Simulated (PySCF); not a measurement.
Where the electron goes

Compound: C₆H₁₂O.
Cartesian coordinates in Å at the PBE0-D3(BJ)/def2-SVP level; atoms count from 1:
```xyz
19
C6H12O angstrom
C      3.0230   -0.2542   -0.3593
O      1.6293   -0.3292   -0.4595
C      0.9965   -0.9808    0.5416
C     -0.3316   -0.9613    0.6922
C     -1.2913   -0.2091   -0.1825
C     -2.2252   -1.1697   -0.9193
C     -2.0853    0.8116    0.6326
H      3.3884    0.2722   -1.2509
H      3.4873   -1.2572   -0.3288
H      3.3426    0.3086    0.5367
H      1.6436   -1.5513    1.2210
H     -0.7448   -1.5506    1.5177
H     -0.6953    0.3353   -0.9332
H     -2.8291   -1.7557   -0.2064
H     -2.9217   -0.6220   -1.5744
H     -1.6570   -1.8790   -1.5394
H     -2.7791    1.3787   -0.0085
H     -1.4173    1.5286    1.1330
H     -2.6850    0.3119    1.4118
```

Computed with PySCF, TDDFT wB97X-D/def2-SVPD, vertical, gas phase, core orbitals frozen in the response.

Frontier orbitals with the atoms that hold most of them (Löwdin shares over 4%, at most four atoms; ? is withheld):

| orbital | ε (eV) | atoms |
| --- | --- | --- |
| HOMO-3 | -11.29 | C6 21%, C7 20%, C5 16%, H18 11% |
| HOMO-2 | -11.15 | C5 22%, C7 15%, C6 13%, C4 9% |
| HOMO-1 | -10.72 | ? |
| HOMO | -8.09 | C4 32%, O2 24%, C3 23% |
| LUMO | ? | ? |
| LUMO+1 | 2.55 | C3 29%, C4 24%, O2 8%, H11 7% |
| LUMO+2 | 2.76 | C6 13%, C1 13%, C7 12%, H9 6% |

(1) Which atoms hold the HOMO-1, and with what shares?

(2) Give the leading atoms of the LUMO.

(3) What is the LUMO energy, and the HOMO–LUMO gap?

Answers

(1) C5 (bonded to 3 C and H) 22%; O2 (bonded to 2 C) 13%; H13 (bonded to C) 12%; C4 (bonded to 2 C and H) 11%. By element: carbon 32% or more, oxygen 13%, hydrogen 12% or more.

(2) C1 (bonded to O and 3 H) 25%; C3 (bonded to C, O and H) 14%; H10 (bonded to C) 8%; H8 (bonded to C) 6%. By element: carbon 39% or more, hydrogen 15% or more.

(3) ε(LUMO) = 2.34 eV; the gap is 10.43 eV (0.3834 hartree).

The HOMO–LUMO gap is 10.43 eV. Where does the response calculation put the lowest singlet, and from which orbitals?

S1 is at 6.32 eV (f = 0.042), 4.11 eV below the gap, made of HOMO→LUMO (73%), HOMO→LUMO+3 (14%). 

One configuration dominates each of S1 and S2. Which, and how do the shares of the two leading atoms of either orbital change from the occupied to the empty one?

- S1 (6.32 eV, f 0.042), HOMO→LUMO (73%): C4 32% → at most 7%, O2 24% → at most 7%, C1 at most 4% → 25%, C3 23% → 14%
- S2 (6.65 eV, f 0.520), HOMO→LUMO+1 (93%): C4 32% → 24%, O2 24% → 8%, C3 23% → 29%

One conformer stands for the species.

The TDDFT wB97X-D/def2-SVPD run behind this (19 atoms in its input) took 4.2 min of wall time on one thread (processor not recorded).
